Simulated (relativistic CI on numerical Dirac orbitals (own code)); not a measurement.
Cn⁴⁸⁺: sensitivity of the levels to the model

Base calculation: Dirac-Coulomb-Breit CI, KLI orbitals optimised for each configuration, a model potential for QED, unscaled Slater integrals.

Configurations in the expansion (outside the closed core [Kr] 4d10): 4f¹⁴5s²5p², 4f¹⁴5s²5p5d, 4f¹⁴5s5p³, 4f¹⁴5s²5d², 4f¹⁴5p⁴, 4f¹⁴5s²5p5f, 4f¹⁴5s5p²5d, 4f¹⁴5s²5p5g, 4f¹⁴5s²5f², 4f¹⁴5s5p²5f, 4f¹⁴5p²5d², 4f¹²5s²5p⁴, 4f¹⁴5s²5d5f, 4f¹⁴5s5p²5g, 4f¹⁴5s²5p6s, 4f¹⁴5s5p5d², 4f¹³5s²5p³, 4f¹⁴5p³5d, 4f¹⁴5s²5g², 4f¹⁴5s²5d6s, 4f¹³5s5p⁴, 4f¹⁴5p²5f², 4f¹⁴5s²5d5g, 4f¹⁴5s²5p6p, 4f¹⁴5s5p5d5f, 4f¹⁴5p³5f, 4f¹⁴5s²5f6s, 4f¹⁴5s5p5d6s, 4f¹⁴5p³6s, 4f¹⁴5p²5g², 4f¹³5s²5p5d², 4f¹³5s5p³5d, 4f¹⁴5s²5p6d, 4f¹⁴5s5p²6s, 4f¹⁴5s²5f5g, 4f¹³5s²5p²5d. Levels of other configurations are missing.

The lowest level and the first level of each name with at least 55 % of one term (blank where a level has no safe partner in the second run):

```tsv
Level	Base (eV)	Shift (eV)
4f¹⁴5s²5p² ³P0	0.000	0.000
4f¹⁴5s²5p² ³P1	266.413	0.000
4f¹⁴5s²5p² ¹D2	269.952	+0.001
4f¹⁴5s²5p5d ³F°2	436.443	+0.253
4f¹⁴5s²5p² ³P2	539.316	+0.003
4f¹⁴5s²5p² ¹S0	547.565	+0.003
4f¹⁴5s5p³ ³D°3	649.010	+0.204
4f¹⁴5s5p³ ³P°0	653.575	+0.205
4f¹⁴5s5p³ ¹D°2	662.014	+0.206
4f¹⁴5s²5p5f ³G3	695.555	+0.349
4f¹⁴5s²5p5d ³P°0	717.629	+0.253
4f¹⁴5s²5p5d ³P°1	718.062	+0.254
4f¹⁴5s²5p5d ³F°4	752.557	+0.254
4f¹⁴5s²5p5d ³D°3	769.060	+0.254
4f¹⁴5s²5p5d ¹P°1	771.576	+0.255
4f¹⁴5p⁴ ³P2	774.354	+0.370
4f¹³5s²5p³ ³D1	775.688	+0.971
4f¹⁴5p⁴ ¹S0	781.828	+0.371
4f¹⁴5s5p²5d ⁵D0	807.031	+0.425
4f¹⁴5s²5p6s ³P°0	825.654	+0.888
4f¹⁴5s²5p6s ³P°1	826.593	+0.888
```

At this charge energies of transitions that change n are usually good to better than 1 %, and those within a shell (Δn = 0) to a few per cent.

Problem. One thing was changed in a second run, which moved the levels as shown. Which?
A. Breit term removed
B. configuration mixing switched off
C. QED terms removed
D. P86 correlation estimate

Solution. D. P86 correlation estimate. A correlation estimate moves all levels of a configuration together before mixing; mixed levels move by a weighted share.

LS names give the leading component of a level, which can be under half, so a name can repeat, a term be missing and a line seem to break the LS rules.

Two timed runs behind this needed 4.4 s of wall time each, on one thread (processor not recorded).
